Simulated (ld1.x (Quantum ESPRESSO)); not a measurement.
# Configuration tests for Ac (Z = 89) (RRKJ)

- Element: actinium
- Generator: ld1.x (Quantum ESPRESSO) 7.5
- Type: norm-conserving RRKJ (Kleinman–Bylander form)
- Functional: PBE
- Relativity: scalar-relativistic
- Frozen core: [Xe] 4f14 5d10
- Valence charge: 11
- Reference configuration: 5f0 6s2 6p6 6d0 7s0 7p0 (charge +3)
- Partial waves: 6s (bound): rc 2.60 bohr; 6p (bound): rc 3.05 bohr; 6d (bound, empty): rc 2.85 bohr; 5f (bound, empty): rc 1.80 bohr
- Local potential: all-electron potential smoothed inside 1.90 bohr (lloc = -2)
- Core correction: none
- rho0: 0.005

Energies are relative to the spin-unpolarised reference configuration 5f0 6s2 6p6 6d0 7s0 7p0; without spin polarisation the order of configurations can differ from experiment.

| valence configuration | charge | ΔE all-electron (eV) | error AE − PS (meV) |
| --- | --- | --- | --- |
| 5f0 6s2 6p6 6d1 7s2 7p0 | 0 | -34.590 | +324 |
| 5f0 6s2 6p6 6d1 7s1 7p0 | +1 | -28.331 | +221 |
| 5f0 6s2 6p6 6d1 7s0 7p0 | +2 | -17.081 | +9.0 |
| 5f0 6s2 6p6 6d1 7s1.5 7p0 | +0.5 | -32.052 | +283 |
| 5f0 6s2 6p6 6d1.5 7s1.5 7p0 | 0 | -33.731 | +243 |
| 5f0 6s2 6p6 6d2 7s1 7p0 | 0 | -32.845 | +167 |

What are ΔE and the potential's error for 5f0 6s2 6p6 6d0 7s2 7p0?

ΔE = -29.467 eV all-electron; the error (AE − PS) is +444 meV.

Levels in the configuration 5f0 6s2 6p6 6d1.5 7s1.5 7p0:

```tsv
level	all-electron (eV)	pseudo (eV)
6s	-40.156	-40.073
6p	-19.740	-19.640
6d	-2.034	-1.964
7s	-3.784	-3.868
```

The run behind this took 3.4 s of wall time on one thread (processor not recorded).
